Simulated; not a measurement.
`F[SiH]([GaH2])[SeH]` + `O[SiH3]` → `F[SiH]([SeH])O[SiH3]` + `[GaH3]` at 700 K and 1 bar (cleavage of the Si–Ga bond).

Calculated with an electronic-structure code (gas phase, PBE0-D4/def2-TZVP geometries, no zero-point term in ΔE). CBS: MP2 limit from def2 TZ/QZ plus the TZ coupled-cluster correction, frozen cores. For Ga, Se outer-core shells are correlated without core-valence functions, which leaves a few kJ/mol of doubt a bond. Scalar relativity is left out up to krypton. Each species was taken in one conformer, which may not be the lowest.

```csv
species,CCSD(T)/CBS energy (Eh),H − E (kJ/mol),S (J/(mol·K))
`F[SiH]([GaH2])[SeH]`,-4715.99501,165.0,492.5
`O[SiH3]`,-366.69042,144.6,321.7
`F[SiH]([SeH])O[SiH3]`,-3157.02257,220.2,534.4
`[GaH3]`,-1925.70545,80.8,262.3
```

H − E and S are ideal-gas, rigid-rotor, harmonic terms from PBE0-D4/def2-TZVP, for one conformer and one mirror image of each species. 1 Eh = 2625.50 kJ/mol, R = 8.31446 J/(mol·K).

Problem. By hand: ΔE, ΔH, ΔS and ΔG.

Solution. ΔE = (-3157.02257) + (-1925.70545) − (-4715.99501) − (-366.69042) = -0.04259 Eh = -111.8 kJ/mol. Δ(H − E) = 220.2 + 80.8 − 165.0 − 144.6 = -8.6, so ΔH = -120.4 kJ/mol. ΔS = 534.4 + 262.3 − 492.5 − 321.7 = -17.5 J/(mol·K). ΔG = -120.4 − 700 × (-17.5)/1000 = -108.2 kJ/mol.

Problem. By hand: the equilibrium constant, and the temperature at which ΔG would vanish if ΔH and ΔS stayed fixed.

Solution. log₁₀ K = −ΔG/(RT ln 10) = 8.1. ΔG = 0 at ΔH/ΔS = 6880 K, far beyond where these terms or the molecules hold.

ΔH outweighs TΔS. A doubt of 5 kJ/mol in ΔE shifts log₁₀ K by 0.4 here. Other conformers and mirror images would add mixing entropy, several J/(mol·K) or more a flexible species. Modes under 60 cm⁻¹, often nearly free rotors, make the harmonic entropy too high. These are equilibria of isolated gas molecules and say nothing of rates. Largest T1 diagnostic: 0.013 (customary marks: 0.02 for closed shells, 0.045 for open ones).

Wall-clock times of runs on species here (4 to 10 atoms): PBE0-D4/def2-TZVP relaxation (4 runs), 2.3 s to 2.9 min each; PBE0-D4/def2-TZVP vibrational analysis (4 runs), 14 s to 2.3 min each. They ran on 2 to 4 threads of Arm Neoverse V2 (where recorded). Some hosts were shared, and the program was a development build.
